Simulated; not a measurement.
Results at the PBE0-D4/def2-TZVP geometry: zero-point energy (PBE0-D4/def2-TZVP) 213.6 kJ/mol; ideal-gas entropy at 298 K and 1 bar (rigid rotor, harmonic PBE0-D4/def2-TZVP) 319 J/(mol·K); size of the dipole moment (B3LYP/def2-TZVPP) 0.99 D.

Each molecule was computed in one conformer, which needn't be the lowest.

(1) Which molecule gave them?
A. `[F][SnH][F]`•
B. `C[B]OC`•
C. `[CH2][Ga]([CH3])[Cl]`•
D. `N#[C][Ge]([Cl])[Cl]`•

Results:

(1) B. The others give `[F][SnH][F]`•: 24.4, 300, 3.44; `N#[C][Ge]([Cl])[Cl]`•: 27.7, 360, 2.73; `[CH2][Ga]([CH3])[Cl]`•: 157.3, 366, 2.77.

B3LYP here is the variant with VWN-RPA as its local correlation; programs differ in this.

Wall-clock times of runs on species here: PBE0-D4/def2-TZVP vibrational analysis (4 runs), 43 to 91 s each. They ran on 2 to 4 threads of various AMD EPYC, Arm Neoverse and Intel Xeon processors (where recorded). Some shared hosts; development build.
